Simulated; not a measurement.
`C[SiH2][SiH2]Cl` + `O[SiH]([SiH3])[O][AlH2]` → `[AlH2][SiH2][SiH2]Cl` + `CO[SiH](O)[SiH3]`  (redistribution)

Calculated with an electronic-structure code (gas phase, PBE0-D4/def2-TZVP geometries, no zero-point term in ΔE). CBS: MP2 limit from def2 TZ/QZ plus the TZ coupled-cluster correction, frozen cores. This one scheme is used for every species. Functionals use def2-TZVPP. B3LYP here is the variant with VWN-RPA as its local correlation; programs differ in this. HSE06 is defined as in plane-wave codes. One conformer a species, not always the lowest. Close contacts that the SMILES don't draw, and that count in the energies: Cl···Al 2.53 Å in `[AlH2][SiH2][SiH2]Cl`.

`C[SiH2][SiH2]Cl`:

Cartesian coordinates in Å:
```
C 0.636 -1.341 0.869
Si -0.324 -0.636 -0.577
Si -0.501 1.688 -0.379
Cl 1.408 2.455 -0.140
H 0.118 -1.149 1.811
H 1.626 -0.885 0.925
H 0.760 -2.421 0.760
H -1.699 -1.207 -0.640
H 0.359 -0.937 -1.866
H -1.096 2.334 -1.577
H -1.287 2.096 0.815
```

`O[SiH]([SiH3])[O][AlH2]`:

Cartesian coordinates in Å:
```
O -2.074 -0.585 0.516
Si -0.431 -0.579 0.613
Si 0.313 -1.532 -1.393
O 0.155 0.926 0.783
Al 0.845 2.458 0.656
H -2.569 -0.387 1.313
H 0.000 -1.351 1.815
H -0.134 -0.711 -2.553
H -0.203 -2.918 -1.562
H 1.801 -1.581 -1.405
H 2.102 2.634 -0.283
H 0.196 3.624 1.500
```

`[AlH2][SiH2][SiH2]Cl`:

```xyz
10

Al    1.285    0.595   -1.174
Si   -0.496    1.160    0.449
Si   -0.800   -1.137    0.744
Cl    0.632   -1.809   -0.726
H     0.942    0.704   -2.719
H     2.777    0.593   -0.635
H    -1.791    1.726   -0.018
H    -0.171    1.751    1.778
H    -0.324   -1.783    1.992
H    -2.055   -1.799    0.308
```

`CO[SiH](O)[SiH3]`:

Cartesian coordinates in Å:
```
C 1.145 0.091 -2.024
O 0.162 -0.211 -1.057
Si 0.158 0.409 0.462
O 1.438 -0.096 1.370
Si -1.893 -0.271 1.367
H 0.787 -0.252 -2.996
H 1.333 1.169 -2.080
H 2.089 -0.415 -1.798
H 0.350 1.882 0.399
H 1.460 -1.018 1.630
H -1.909 -1.752 1.528
H -3.027 0.125 0.490
H -2.093 0.340 2.710
```

```csv
level,ΔE (kcal/mol),difference from CCSD(T)/CBS
LDA (SPW92),43.7,-9.8
PBE-D4,45.7,-7.8
revPBE-D4,45.9,-7.6
BLYP-D4,51.6,-1.9
r2SCAN-D4,51.5,-2.0
B97M-V,53.2,-0.3
PBE0-D4,48.0,-5.5
B3LYP-D4,53.1,-0.4
r2SCANh-D4,51.9,-1.6
r2SCAN0-D4,52.4,-1.1
HSE06-D4,47.9,-5.6
BHLYP-D4,55.4,1.9
CAM-B3LYP-D4,54.9,1.4
ωB97X-V,51.6,-1.9
ωB97M-V,52.6,-0.9
B2PLYP,55.0,1.5
PBE-QIDH,51.9,-1.6
PBE,46.2,-7.3
revPBE,47.3,-6.2
BLYP,52.9,-0.6
r2SCAN,51.6,-1.9
PBE0,48.4,-5.1
B3LYP,54.1,0.6
r2SCAN0,52.4,-1.1
CAM-B3LYP,55.3,1.8
LC-ωPBE,51.7,-1.8
RPA@PBE/def2-TZVPP,50.6,-2.9
HF/def2-SVP,55.7,2.2
MP2/def2-SVP,52.4,-1.1
CCSD/def2-SVP,49.8,-3.7
CCSD(T)/def2-SVP,48.6,-4.9
HF/def2-TZVPP,60.0,6.5
MP2/def2-TZVPP,56.0,2.5
SCS-MP2/def2-TZVPP,56.1,2.6
CCSD/def2-TZVPP,54.1,0.6
CCSD(T)/def2-TZVPP,52.7,-0.8
HF/def2-QZVPP,60.6,7.1
SCS-MP2/def2-QZVPP,56.9,3.4
MP2/CBS(def2),56.8,3.3
CCSD/CBS(def2),55.0,1.5
CCSD(T)/CBS,53.5,0
```

Largest T1 diagnostic among the species: 0.013.

From PBE to PBE0 (25 % exact exchange), in def2-TZVPP and without D4, ΔE moves by +2.2 kcal/mol. In def2-TZVPP, CCSD(T) changes the Hartree–Fock value by −7.4 kcal/mol (the triples alone add −1.5 kcal/mol) and MP2 changes it by −4.0 kcal/mol.

CCSD(T)/CBS has its own doubt, a few kJ/mol and more with outer-core shells, so smaller differences from it don't rank the levels.

Wall times of runs on species here (10 to 13 atoms): revPBE-D4/def2-TZVPP single point (4 runs), 2.8 to 6 s each on 2 to 4 threads; PBE0-D4/def2-TZVPP single point (4 runs), 4.4 to 8.5 s each on 2 to 4 threads; B3LYP-D4/def2-TZVPP single point (4 runs), 6.5 to 14 s each on 2 to 4 threads; r2SCAN0-D4/def2-TZVPP single point (4 runs), 7.5 to 13 s each on 2 to 4 threads; MP2/def2-QZVPP single point (3 runs), 30 to 38 s each on 2 to 4 threads; CCSD(T)/def2-TZVPP single point (4 runs), 9.5 s to 6.7 min each on 2 to 4 threads, plus one NVIDIA H100 GPU for one of the runs. They ran on Arm Neoverse V1 or Arm Neoverse V2 (where recorded). Some hosts and some GPUs were shared, and the program was a development build.
